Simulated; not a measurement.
Results of a calculation; reference values are marked as such.
All-electron atom: Ni+ in [Ar] 3d8 4s1 (not the ground configuration).

Code: a radial shooting solver on a logarithmic mesh with Libxc functionals. Model: scalar-relativistic Kohn-Sham, PBE, spin-polarised, spherical densities, finite nucleus; open shells are filled with parallel spins first; Fermi nuclear charge, rms radius 3.7757 fm.

Energy parts (eV):
| part | energy |
|---|---|
| total | -41367.962 |
| kinetic | 41942.764 |
| electron-nucleus | -99051.077 |
| Hartree | 17457.216 |
| exchange-correlation | -1716.866 |

Orbitals (lengths in bohr, moments of r in powers of bohr; r(max) is where P^2 peaks):
orbital  occ.  eigenvalue (eV)       <r^4>   r(max)
1s up       1        -8221.107  0.00003983  0.03540
1s down     1        -8221.066  0.00003983  0.03540
2s up       1        -991.1275    0.008738   0.2046
2s down     1        -990.0221    0.008711   0.2045
2p up       3        -853.8702    0.006571   0.1649
2p down     3        -853.0299    0.006543   0.1648
3s up       1        -121.1064      0.6524   0.6393
3s down     1        -118.8096      0.6556   0.6398
3p up       3         -81.4409      0.9065   0.6468
3p down     3         -79.1653      0.9132   0.6476
3d up       5         -18.8479       4.618   0.6292
3d down     3         -16.6034       4.995   0.6322
4s up       1         -13.8367       84.92    2.108
4s down     0         -12.2046       92.49    2.136

The highest occupied level is 4s up at -13.837 eV. The electron density at the nucleus is 1.978e+04 e/bohr^3 (large components only).

The run behind this took 0.23 s of wall time on one thread (processor not recorded).
